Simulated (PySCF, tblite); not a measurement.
Isomers of C5H9OSi (doublet state), one GFN2-xTB conformer each. Single-point energies are computed at B3LYP/pcH-1 (PySCF, gas phase, no added dispersion term), electronic only. GFN2-xTB treats the open shell by occupation alone, and not every SCF solution was tested for stability.

**Question.** Rank them by B3LYP/pcH-1 energy, lowest first (kJ/mol).
A. `[OH:1][CH2:2][C:3]1[CH:4]=[CH:5][CH2:6][SiH2:7]1` (doublet state) with H–O1–C2–C3 180°, O1–C2–C3–C4 179°
B. `[SiH3:1][O:2][C:3]1=[CH:4][CH2:5][CH2:6][CH:7]1` (doublet state) with Si1–O2–C3–C4 0°
C. `[SiH3:1][O:2][C@H:3]1[CH:4][CH:5]=[CH:6][CH2:7]1` (doublet state) with Si1–O2–C3–C4 55°
D. `[OH:1][CH2:2][C@H:3]1[CH:4]=[CH:5][CH:6][SiH2:7]1` (doublet state) with H–O1–C2–C3 -61°, O1–C2–C3–C4 68°
E. `[SiH3:1][O:2]/[CH:3]=[CH:4]\[C@@H:5]1[CH:6][CH2:7]1` (doublet state) with Si1–O2–C3–C4 177°, C3–C4–C5–C6 -145°

**Answer.** B (0.0), C (16.3), A (57.6), D (69.9), E (188.3).

As drawn, the highest has a three-membered ring, which the lowest lacks. Neighbours under 21 kJ/mol apart ([SiH3]OC1=CCC[CH]1 and [SiH3]O[C@H]1[CH]C=CC1; OC[C]1C=CC[SiH2]1 and OC[C@H]1C=C[CH][SiH2]1) can change places with a better method, another conformer or zero-point energy. GFN2-xTB itself gives, in the same order: 0.0, 30.3, 220.0, 235.6, 219.0. Both levels put the same isomer lowest; measured from each level's own lowest isomer, the values differ by up to 165.7 kJ/mol (OC[C@H]1C=C[CH][SiH2]1: 235.6 against 69.9).

**Question.** What happens when harmonic zero-point energies from GFN2-xTB frequencies are added?

**Answer.** 
```json
{"SMILES": "[SiH3]OC1=CCC[CH]1", "ZPE (kJ/mol)": "313.4", "electronic (kJ/mol)": "0.0", "with ZPE (kJ/mol)": "0.0"}
{"SMILES": "[SiH3]O[C@H]1[CH]C=CC1", "ZPE (kJ/mol)": "312.7", "electronic (kJ/mol)": "16.3", "with ZPE (kJ/mol)": "15.6"}
{"SMILES": "OC[C]1C=CC[SiH2]1", "ZPE (kJ/mol)": "315.8", "electronic (kJ/mol)": "57.6", "with ZPE (kJ/mol)": "60.0"}
{"SMILES": "OC[C@H]1C=C[CH][SiH2]1", "ZPE (kJ/mol)": "318.4", "electronic (kJ/mol)": "69.9", "with ZPE (kJ/mol)": "75.0"}
{"SMILES": "[SiH3]O/C=C\\[C@@H]1[CH]C1", "ZPE (kJ/mol)": "307.7", "electronic (kJ/mol)": "188.3", "with ZPE (kJ/mol)": "182.5"}
```

The zero-point energies span 10.7 kJ/mol. The order is unchanged.

Wall-clock times with 16 atoms in the input: PySCF (5 runs), 74 s to 3 min each. They ran on one thread of various AMD EPYC, Arm Neoverse and Intel Xeon processors. The times give a sense of scale. The hosts were shared, so the times are rough.
